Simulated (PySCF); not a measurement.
Some computed properties have been withheld. Give your best values.

Species: Ga(NMe3)H3, C3H12GaN.
SMILES: `[H][Ga]([H])([H])<-[N](C)(C)C`

```json
{"property": "rotational constants A, B, C", "level": "PBE0-D3(BJ)/def2-SVP", "value": "4.595, 1.877, 1.876 GHz"}
{"property": "dipole moment", "level": "PBE0/def2-SVPD", "value": "?"}
{"property": "HOMO energy", "level": "PBE0/def2-SVPD", "value": "-7.43 eV"}
{"property": "LUMO energy", "level": "PBE0/def2-SVPD", "value": "0.14 eV"}
{"property": "lowest singlet excitation", "level": "TDDFT PBE0/def2-SVPD", "value": "?"}
{"property": "lowest triplet excitation (Tamm–Dancoff)", "level": "TDA PBE0/def2-SVPD", "value": "6.12 eV"}
{"property": "static isotropic polarisability", "level": "PBE0/def2-SVPD", "value": "?"}
{"property": "electronic spatial extent ⟨r²⟩ about the centre of nuclear charge", "level": "PBE0/def2-SVPD", "value": "793 bohr²"}
{"property": "13C chemical shifts (computed TMS as zero) by class", "level": "GIAO B3LYP/pcSseg-1 (pcSseg-2 on Ga)", "value": "?"}
{"property": "1H chemical shifts (computed TMS as zero) by class", "level": "GIAO B3LYP/pcSseg-1 (pcSseg-2 on Ga)", "value": "4.34 (3 H), 2.38 (9 H) ppm"}
{"property": "isotropic shieldings of nuclei other than C and H, by class", "level": "GIAO B3LYP/pcSseg-1 (pcSseg-2 on Ga)", "value": "?"}
{"property": "largest of the computed one-bond spin–spin couplings (means over like bonds)", "level": "PBE/pcJ-1 (pcSseg-1 on Ga), spin–dipole term left out for some pairs", "value": "?"}
{"property": "core binding energies", "level": "ΔSCF SCAN, pcX-2 on the ionised atom, pcseg-1 elsewhere, spin-free X2C", "value": "C1s 292.0 (×3), N1s 406.3 eV"}
```

Gas-phase values; electronic properties from PySCF, density fitting. Geometry: PBE0-D3(BJ)/def2-SVP; no solvent or vibrations. The calculation (core ionisation apart) is non-relativistic and has no spin–orbit coupling, an omission that weighs most on gallium. Atoms bound to Ga lack the heavy atom's spin–orbit term in their shielding, so their NMR values are less reliable. NMR classes are plain means over equivalent atoms (diastereotopic ones count apart unless rotation or inversion swaps them), as if these changed places fast; in this geometry the members of some classes differ.

(1) What are the 13C chemical shifts (computed TMS as zero) by class?

(2) Give the lowest singlet excitation.

(3) The largest of the computed one-bond spin–spin couplings (means over like bonds)?

(4) What are the isotropic shieldings of nuclei other than C and H, by class?

(5) What is the static isotropic polarisability?

(6) The dipole moment?

Results:

(1) 49.5 (3 C) ppm.

(2) 6.52 eV (190 nm, f = 0.029).

(3) 13C–1H +131.5 (×9), 15N–13C -2.5 (×3) Hz.

(4) 213 (1 N), 1435 (1 Ga) ppm.

(5) 81.5 au.

(6) 4.66 D.

The 15 singlets span 6.52 to 8.28 eV, and their oscillator strengths add up to 0.82. The rotational constants are those of a nearly prolate symmetric top. The vertical singlet–triplet gap S1 − T1 is 0.40 eV (TDDFT singlet less Tamm–Dancoff triplet). The principal polarisabilities are 79.8, 79.8 and 84.9 au; their mean is the isotropic value. The polarisability is 12.08 Å³ as a volume (1 au = 0.148185 Å³), or 1.20 au for each of the 68 electrons. No computed singlet falls in the visible range (750 to 380 nm, 1.65 to 3.26 eV); S1 lies 3.26 eV above its blue end.

Time and hardware: 5 timed runs behind this (inputs of 17 atoms) took 56 s to 4.1 min of wall time each (median 2.2 min), on one thread of Intel Xeon at 2.5 GHz. Of these: B3LYP/pcSseg-1 Ga:pcSseg-2 NMR shielding, 74 s; TDDFT PBE0/def2-SVPD, 2.2 min; PBE/pcJ-1 Ga:pcSseg-1 indirect spin-spin coupling, 2.2 min; PBE0-D3(BJ)/def2-SVP geometry optimisation, 4.1 min. This isn't a like-for-like benchmark. The hosts were shared, so the times are rough.
